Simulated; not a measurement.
Og, configuration [Rn] 5f14 6d10 7s2 7p6 (a chosen configuration; the ground configuration is not known).

All-electron calculation, scalar-relativistic Kohn-Sham, BLYP, spin-polarised, spherical densities, point nucleus. Program: a radial shooting solver on a logarithmic mesh with Libxc functionals.

Energy parts (eV):
total: -1482890.77
kinetic: 2155115.38
electron-nucleus: -4130120.98
Hartree: 512894.28
exchange-correlation: -20779.44

Orbitals (lengths in bohr, moments of r in powers of bohr; <r^-3> diverges for s and p1/2):
orbital  occ.  eigenvalue (eV)  <r^-3>   <1/r>
1s          2        -226082.1       -   229.9
2s          2        -47424.75       -   53.72
2p          6        -33522.83  151700   33.77
3s          2        -12870.35       -   18.52
3p          6        -9202.742   40930   13.26
3d         10        -7336.329    3266   11.78
4s          2        -3790.676       -   7.968
4p          6        -2612.665   12170   6.065
4d         10        -1904.718   921.9   5.387
4f         14        -1277.786   216.2   5.006
5s          2        -1050.546       -   3.773
5p          6        -654.3630    3626   2.938
5d         10        -390.8434   247.5   2.518
6s          2        -226.2992       -   1.769
5f         14        -154.1655   45.62   2.112
6p          6        -111.5124   841.2   1.331
6d         10         -35.7322   41.19  0.9986
7s          2         -28.4642       -  0.7378
7p          6          -6.9229   93.10  0.4666

The highest occupied level is 7p at -6.923 eV. Summed over all electrons, <r^2> = 98.21 bohr^2, which gives a Langevin (diamagnetic) susceptibility term of -77.8 x 10^-6 cm^3/mol.

Time and hardware: the run behind this took 0.45 s of wall time on one thread (processor not recorded).
